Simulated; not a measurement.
Values are calculated unless marked as measured or tabulated.
I9+, 44 electrons, occupied as [Ar] 3d10 4s2 4p5 4d9 (not the ground configuration).

Level of theory: non-relativistic Kohn-Sham, PBE, spin-polarised, spherical densities, point nucleus; open shells are filled with parallel spins first (spin-orbit coupling, left out, can overturn this in heavy ions); relativity is left out, which matters for an element this heavy (a radial shooting solver on a logarithmic mesh with Libxc functionals).

Energy parts (eV):
part                       energy
total                 -187594.027
kinetic                187532.752
electron-nucleus      -438836.419
Hartree                 68361.919
exchange-correlation    -4652.279

Orbitals (lengths in bohr, moments of r in powers of bohr):
| orbital | occ. | eigenvalue (eV) | <r^4> |
|---|---|---|---|
| 1s up | 1 | -31801.32 | 3.059e-06 |
| 1s down | 1 | -31800.98 | 3.059e-06 |
| 2s up | 1 | -4919.339 | 0.0005426 |
| 2s down | 1 | -4918.730 | 0.0005425 |
| 2p up | 3 | -4632.324 | 0.0003529 |
| 2p down | 3 | -4631.694 | 0.0003529 |
| 3s up | 1 | -1108.779 | 0.02264 |
| 3s down | 1 | -1108.281 | 0.02260 |
| 3p up | 3 | -988.1187 | 0.02165 |
| 3p down | 3 | -987.5424 | 0.02161 |
| 3d up | 5 | -763.9512 | 0.01750 |
| 3d down | 5 | -763.2539 | 0.01745 |
| 4s up | 1 | -308.4863 | 0.5910 |
| 4s down | 1 | -305.9147 | 0.5946 |
| 4p up | 3 | -265.3661 | 0.7065 |
| 4p down | 2 | -262.8481 | 0.7128 |
| 4d up | 5 | -190.7584 | 1.090 |
| 4d down | 4 | -188.4197 | 1.110 |

The highest occupied level is 4d down at -188.42 eV. The spin density at the nucleus is -0.4024 e/bohr^3 (1s -0.6286, 2s -0.2673, 3s 0.1245, 4s 0.3690). Summed over all electrons, <r^2> = 14.31 bohr^2, which gives a Langevin (diamagnetic) susceptibility term of -11.3 x 10^-6 cm^3/mol. The electron density at the nucleus is 1.051e+05 e/bohr^3.

Timing: the calculation behind this took 0.24 s on one thread (processor not recorded).
